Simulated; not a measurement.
Question: These are the eigenvalues of the occupied orbitals of an atom or ion with whole-number occupations (eV). All-electron calculation, scalar-relativistic Kohn-Sham, LB94 model potential, spin-polarised, spherical densities, finite nucleus; Fermi nuclear charge, rms radius of each element as measured or else 0.836 A^(1/3) + 0.57 fm. Program: a radial shooting solver on a logarithmic mesh with Libxc functionals.

1s: -116518.0
2s: -22006.83
2p: -18343.06
3s: -5745.291
3p: -4727.805
3d: -3840.655
4s: -1642.749
4p: -1311.135
4d: -975.3592
4f: -619.5342
5s: -545.6144
5p: -440.3406
5d: -328.5802

Which element is it, and in what charge state? The configuration may be excited. Open shells, if any, are filled with parallel spins first.

Answer: Z = 92, uranium, charge +14: U14+ in [Xe] 4f14 5d10. The list shows which subshells hold electrons but not how many an open one holds; the 1s level, -4282 hartree, gives Z - s = 92.5 by -(Z - s)^2/2, which with screening and relativity narrows Z to a few neighbours, and the depths of the outer levels then fix element, charge and occupations together.

Time and hardware: the run behind this needed 0.27 s on one thread (processor not recorded).
